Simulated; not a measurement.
Results of a calculation; reference values are marked as such.
Species: U+. Configuration: [Rn] 5f2 7s2 7p1 (not the ground configuration).

Code: a radial shooting solver on a logarithmic mesh with Libxc functionals. Model: scalar-relativistic Kohn-Sham, LDA (Slater exchange, Perdew-Wang correlation), spin-polarised, spherical densities, finite nucleus; open shells are filled with parallel spins first (spin-orbit coupling, left out, can overturn this in heavy ions); Fermi nuclear charge, rms radius 5.8571 fm.

Energy parts (eV):
| part | energy |
|---|---|
| total | -760478.14 |
| kinetic | 892806.05 |
| electron-nucleus | -1922749.44 |
| Hartree | 281907.60 |
| exchange-correlation | -12442.35 |

Orbitals (lengths in bohr, moments of r in powers of bohr; <r^-3> diverges for s and p1/2):
[
 {"orbital": "1s up", "occ.": "1", "eigenvalue (eV)": "-115849.0", "<r^-3>": "-"},
 {"orbital": "1s down", "occ.": "1", "eigenvalue (eV)": "-115849.0", "<r^-3>": "-"},
 {"orbital": "2s up", "occ.": "1", "eigenvalue (eV)": "-21677.82", "<r^-3>": "-"},
 {"orbital": "2s down", "occ.": "1", "eigenvalue (eV)": "-21677.81", "<r^-3>": "-"},
 {"orbital": "2p up", "occ.": "3", "eigenvalue (eV)": "-18034.75", "<r^-3>": "47450"},
 {"orbital": "2p down", "occ.": "3", "eigenvalue (eV)": "-18034.73", "<r^-3>": "47450"},
 {"orbital": "3s up", "occ.": "1", "eigenvalue (eV)": "-5485.200", "<r^-3>": "-"},
 {"orbital": "3s down", "occ.": "1", "eigenvalue (eV)": "-5485.010", "<r^-3>": "-"},
 {"orbital": "3p up", "occ.": "3", "eigenvalue (eV)": "-4473.280", "<r^-3>": "11510"},
 {"orbital": "3p down", "occ.": "3", "eigenvalue (eV)": "-4473.085", "<r^-3>": "11510"},
 {"orbital": "3d up", "occ.": "5", "eigenvalue (eV)": "-3590.302", "<r^-3>": "1280"},
 {"orbital": "3d down", "occ.": "5", "eigenvalue (eV)": "-3590.145", "<r^-3>": "1280"},
 {"orbital": "4s up", "occ.": "1", "eigenvalue (eV)": "-1408.333", "<r^-3>": "-"},
 {"orbital": "4s down", "occ.": "1", "eigenvalue (eV)": "-1408.186", "<r^-3>": "-"},
 {"orbital": "4p up", "occ.": "3", "eigenvalue (eV)": "-1077.465", "<r^-3>": "3027"},
 {"orbital": "4p down", "occ.": "3", "eigenvalue (eV)": "-1077.329", "<r^-3>": "3026"},
 {"orbital": "4d up", "occ.": "5", "eigenvalue (eV)": "-743.1990", "<r^-3>": "306.8"},
 {"orbital": "4d down", "occ.": "5", "eigenvalue (eV)": "-743.0508", "<r^-3>": "306.8"},
 {"orbital": "4f up", "occ.": "7", "eigenvalue (eV)": "-388.6846", "<r^-3>": "68.48"},
 {"orbital": "4f down", "occ.": "7", "eigenvalue (eV)": "-388.4778", "<r^-3>": "68.49"},
 {"orbital": "5s up", "occ.": "1", "eigenvalue (eV)": "-325.4812", "<r^-3>": "-"},
 {"orbital": "5s down", "occ.": "1", "eigenvalue (eV)": "-324.8061", "<r^-3>": "-"},
 {"orbital": "5p up", "occ.": "3", "eigenvalue (eV)": "-222.7965", "<r^-3>": "719.9"},
 {"orbital": "5p down", "occ.": "3", "eigenvalue (eV)": "-221.9317", "<r^-3>": "722.3"},
 {"orbital": "5d up", "occ.": "5", "eigenvalue (eV)": "-114.4695", "<r^-3>": "59.43"},
 {"orbital": "5d down", "occ.": "5", "eigenvalue (eV)": "-113.4026", "<r^-3>": "59.70"},
 {"orbital": "5f up", "occ.": "2", "eigenvalue (eV)": "-17.4984", "<r^-3>": "6.162"},
 {"orbital": "5f down", "occ.": "0", "eigenvalue (eV)": "-16.3729", "<r^-3>": "6.118"},
 {"orbital": "6s up", "occ.": "1", "eigenvalue (eV)": "-61.8731", "<r^-3>": "-"},
 {"orbital": "6s down", "occ.": "1", "eigenvalue (eV)": "-60.7402", "<r^-3>": "-"},
 {"orbital": "6p up", "occ.": "3", "eigenvalue (eV)": "-36.1036", "<r^-3>": "126.8"},
 {"orbital": "6p down", "occ.": "3", "eigenvalue (eV)": "-35.1957", "<r^-3>": "124.6"},
 {"orbital": "7s up", "occ.": "1", "eigenvalue (eV)": "-12.3261", "<r^-3>": "-"},
 {"orbital": "7s down", "occ.": "1", "eigenvalue (eV)": "-11.7727", "<r^-3>": "-"},
 {"orbital": "7p up", "occ.": "1", "eigenvalue (eV)": "-7.3786", "<r^-3>": "17.36"},
 {"orbital": "7p down", "occ.": "0", "eigenvalue (eV)": "-6.8520", "<r^-3>": "16.95"}
]

The highest occupied level is 7p up at -7.379 eV. The configuration is held as typed, so some empty levels lie below it. Spin moment in Bohr magnetons: 3. The electron density at the nucleus is 6.736e+06 e/bohr^3 (large components only). The spin density at the nucleus is -7.08 e/bohr^3 (1s -0.17, 2s -0.68, 3s -3.40, 4s 2.65, 5s -16.74, 6s 12.01, 7s -0.75). Summed over all electrons, <r^2> = 97.04 bohr^2, which gives a Langevin (diamagnetic) susceptibility term of -76.9 x 10^-6 cm^3/mol. The density falls to 0.001 e/bohr^3 at r = 5.33 bohr.

Cost: the run behind this took 0.25 s (wall time) on one thread (processor not recorded).
